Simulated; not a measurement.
An input meant for GaMe2(AsH2) (C2H8AsGa) (charge 0, singlet).

```yaml
crystal:
  periodic: [false, false, false]
  atoms:
    - {symbol: Ga, position_ang: [0.213908, -0.014132, 0.131683]}
    - {symbol: C, position_ang: [1.962799, -0.009978, 0.197672]}
    - {symbol: H, position_ang: [2.329569, -0.321809, 1.345304]}
    - {symbol: H, position_ang: [2.190278, 1.079507, -0.072917]}
    - {symbol: H, position_ang: [2.239336, -0.563591, -0.653248]}
    - {symbol: C, position_ang: [-1.208238, 1.474200, -0.174835]}
    - {symbol: H, position_ang: [-2.277102, 1.447228, -0.273508]}
    - {symbol: H, position_ang: [-0.696097, 2.068570, -0.933494]}
    - {symbol: H, position_ang: [-1.067657, 2.171089, 0.618723]}
    - {symbol: As, position_ang: [-1.063195, -2.337021, 0.563949]}
    - {symbol: H, position_ang: [-2.039127, -2.112401, -0.719823]}
    - {symbol: H, position_ang: [0.084483, -3.093283, -0.168070]}
basis:
  gaussian: {orbitals: aug-cc-pVDZ}
magnetization: {spin_polarized: true, initial_magnetization: 0}
hamiltonian: {xc: {name: PBE0}, dispersion: d3bjatm}
scf: {omitted_lower_state_checks: [starts]}
relax: {f_tol: 0.0001, max_steps: 3}
output: {forces: true}
```

```sh
$ dft run in.yaml --threads 2 --pin off --events-out ev --progress --plain --max-ram 22528MiB --backend cuda --devices 0, --max-vram 18GiB
```

Shortened log:

```
Functional definition: PBE0
2108 factors; integrals over basis functions are off by at most 2.9e-4 eV
mean field evaluation 1: about -115390.9856 eV, gradient 5.2e1 eV
mean field evaluation 2: about -115384.5012 eV, gradient 5.7e1 eV
mean field evaluation 4: about -115404.0464 eV, gradient 3.4e0 eV
mean field evaluation 8: about -115404.1189 eV, gradient 1.4e-1 eV
mean field evaluation 16: about -115404.1190 eV, gradient 4.4e-6 eV
mean field -115404.11900934 eV, -4241.0231498720 hartree, gradient 4.5e-6 eV, S^2 0.000000; 0 other end points of the search recorded, 0 dependent functions left out
reference -115404.11908198 eV, -4241.0231525413 hartree; 42, 42 occupied and 148, 148 virtual orbitals, 2108 factors
relax step   1: F+E_penalty+E_count = -115404.33055354 eV  Δ(F+E_penalty+E_count) = +0.000e0 eV  max|allowed force component| = 7.773e0 eV/Å  Δτ_max = 0.0000 Å  (31 SCF iters, accepted)
2108 factors; integrals over basis functions are off by at most 3.4e-4 eV
mean field -115405.71851318 eV, -4241.0819305538 hartree, gradient 2.0e-5 eV, S^2 0.000000; 0 other end points of the search recorded, 0 dependent functions left out
reference -115405.71858451 eV, -4241.0819331752 hartree; 42, 42 occupied and 148, 148 virtual orbitals, 2108 factors
relax step   2: F+E_penalty+E_count = -115405.93484384 eV  Δ(F+E_penalty+E_count) = -1.604e0 eV  max|allowed force component| = 2.684e0 eV/Å  Δτ_max = 0.1948 Å  (32 SCF iters, accepted)
2108 factors; integrals over basis functions are off by at most 3.3e-4 eV
mean field -115405.94667342 eV, -4241.0903152879 hartree, gradient 1.1e-5 eV, S^2 0.000000; 0 other end points of the search recorded, 0 dependent functions left out
reference -115405.94674507 eV, -4241.0903179211 hartree; 42, 42 occupied and 148, 148 virtual orbitals, 2108 factors
relax step   3: F+E_penalty+E_count = -115406.16221169 eV  Δ(F+E_penalty+E_count) = -2.274e-1 eV  max|allowed force component| = 6.360e-1 eV/Å  Δτ_max = 0.1623 Å  (29 SCF iters, accepted)
Error: geometry relaxation did not converge after 3 steps: max|allowed force component| = 6.36e-1 eV/Å (threshold 1.0e-4). Raise `relax.max_steps` over both its present limit and 3, loosen `relax.f_tol`, or start from a geometry closer to equilibrium. Where this run's directory can be resumed (`checkpoint.write`), a resume goes on for up to `relax.max_steps` more
```

Something in this input is off. What?

The relaxation is allowed too few steps for its threshold. The SCF steps converged, but the relaxation ran out of steps.

The calculation behind this (12 atoms in its input) lasted 9 s of wall time on one NVIDIA H100 GPU, with 2 threads of AMD EPYC 7R13. The host and GPU were shared, and the program was a development build.
